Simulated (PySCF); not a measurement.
Members of one series of related molecules.

All values: PBE0/pcSseg-1 (PySCF) at GFN2-xTB geometries, gas phase, one conformer each.

(1) Rank by HOMO–LUMO gap, lowest first.
A. `C([C@H]([SiH3])C(=O)O)[SiH2]C[SiH3]`
B. `OC[C@@H]([SiH3])C[SiH2]C[SiH3]`
C. `C=C[C@H]([SiH3])C[SiH2]C[SiH3]`
D. `N#C[C@@H]([SiH3])C[SiH2]C[SiH3]`
E. `FC(F)[C@H]([SiH3])C[SiH2]C[SiH3]`

Results:

(1) C (7.28 eV), A (7.72 eV), D (8.05 eV), B (8.21 eV), E (8.51 eV).

All values together:

```csv
SMILES,change,formula,μ (D),HOMO (eV),LUMO (eV),lowest IAO charge (e),highest IAO charge (e),lowest Hirshfeld charge (e),highest Hirshfeld charge (e)
[SiH3]CC[SiH2]C[SiH3],parent,C3H14Si3,0.54,-7.72,0.49,-0.825 (C),+0.762 (Si),-0.247 (C),+0.341 (Si)
OC[C@@H]([SiH3])C[SiH2]C[SiH3],H on C replaced by CH2OH,C4H16OSi3,1.84,-7.80,0.41,-0.822 (C),+0.753 (Si),-0.245 (C),+0.336 (Si)
FC(F)[C@H]([SiH3])C[SiH2]C[SiH3],H on C replaced by CHF2,C4H14F2Si3,1.81,-8.08,0.44,-0.826 (C),+0.753 (Si),-0.247 (C),+0.327 (Si)
N#C[C@@H]([SiH3])C[SiH2]C[SiH3],H on C replaced by CN,C4H13NSi3,3.36,-8.11,-0.06,-0.825 (C),+0.758 (Si),-0.247 (C),+0.342 (Si)
O=C(O)[C@@H]([SiH3])C[SiH2]C[SiH3],H on C replaced by COOH,C4H14O2Si3,1.54,-7.84,-0.12,-0.824 (C),+0.760 (Si),-0.265 (O),+0.336 (Si)
C=C[C@H]([SiH3])C[SiH2]C[SiH3],H on C replaced by vinyl,C5H16Si3,0.84,-7.19,0.09,-0.820 (C),+0.744 (Si),-0.246 (C),+0.336 (Si)
```

Conformers: `[SiH3:1][CH2:2][CH2:3][SiH2:4][CH2:5][SiH3:6]` with Si1–C2–C3–Si4 179°, C2–C3–Si4–C5 180°, C3–Si4–C5–Si6 178°; `[OH:1][CH2:2][C@@H:3]([SiH3:4])[CH2:5][SiH2:6][CH2:7][SiH3:8]` with H–O1–C2–C3 64°, O1–C2–C3–Si4 39°, C2–C3–C5–Si6 171°, C3–C5–Si6–C7 -36°, C5–Si6–C7–Si8 180°; `[F:1][CH:2]([F:3])[C@H:4]([SiH3:5])[CH2:6][SiH2:7][CH2:8][SiH3:9]` with F1–C2–C4–Si5 -43°, C2–C4–C6–Si7 -63°, C4–C6–Si7–C8 -48°, C6–Si7–C8–Si9 -167°; `[N:1]#[C:2][C@@H:3]([SiH3:4])[CH2:5][SiH2:6][CH2:7][SiH3:8]` with C2–C3–C5–Si6 70°, C3–C5–Si6–C7 -70°, C5–Si6–C7–Si8 -179°; `[O:1]=[C:2]([OH:3])[C@@H:4]([SiH3:5])[CH2:6][SiH2:7][CH2:8][SiH3:9]` with O1–C2–O3–H 0°, O1–C2–C4–Si5 -98°, C2–C4–C6–Si7 70°, C4–C6–Si7–C8 -173°, C6–Si7–C8–Si9 180°; `[CH2:1]=[CH:2][C@H:3]([SiH3:4])[CH2:5][SiH2:6][CH2:7][SiH3:8]` with C1–C2–C3–Si4 -105°, C2–C3–C5–Si6 58°, C3–C5–Si6–C7 175°, C5–Si6–C7–Si8 -61°.

Give the shifts from the parent, `[SiH3]CC[SiH2]C[SiH3]`.

```tsv
SMILES	change in μ (D)	change in HOMO (eV)	change in LUMO (eV)
OC[C@@H]([SiH3])C[SiH2]C[SiH3]	+1.30	-0.08	-0.08
FC(F)[C@H]([SiH3])C[SiH2]C[SiH3]	+1.27	-0.36	-0.05
N#C[C@@H]([SiH3])C[SiH2]C[SiH3]	+2.82	-0.39	-0.55
O=C(O)[C@@H]([SiH3])C[SiH2]C[SiH3]	+1.00	-0.12	-0.61
C=C[C@H]([SiH3])C[SiH2]C[SiH3]	+0.30	+0.53	-0.40
```

Cost: 6 timed runs behind this (PBE0/pcSseg-1 NMR shielding; inputs of 20 to 24 atoms) took 34 s to 2.2 min of wall time each (median 1.7 min), on one thread of Arm Neoverse N1 or Arm Neoverse V1. The hosts were shared with other jobs.
